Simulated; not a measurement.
Problem. The mean radii <r> (bohr) of the occupied orbitals of an atom or ion are listed with their occupations. All-electron calculation, Dirac Kohn-Sham, B86b exchange with PBE correlation, spin-unpolarised, spherical densities, finite nucleus; Fermi nuclear charge, rms radius of each element as measured or else 0.836 A^(1/3) + 0.57 fm. Program: a radial shooting solver on a logarithmic mesh with Libxc functionals.

orbital  occ.      <r>
1s1/2       2  0.01143
2s1/2       2  0.04674
2p1/2       2  0.03708
2p3/2       4  0.04867
3s1/2       2   0.1176
3p1/2       2   0.1089
3p3/2       4   0.1269
3d3/2     0.4   0.1075
3d5/2     0.6   0.1127

Name the element and its charge. Open shells, if any, are shared by 2j + 1.

Solution. Z = 103, lawrencium, charge +84: Lr84+ in [Ar] 3d1. The 1s radius gives Z: for a bare nucleus <r> = (2 gamma + 1)/(2Z) with gamma = sqrt(1 - (Z/c)^2), 0.01126 bohr for Z = 103, and screening makes it slightly larger (0.01143 here). The occupations add up to 19, and the charge is Z minus that.

Run time: the calculation behind this took 0.07 s on one thread (processor not recorded).
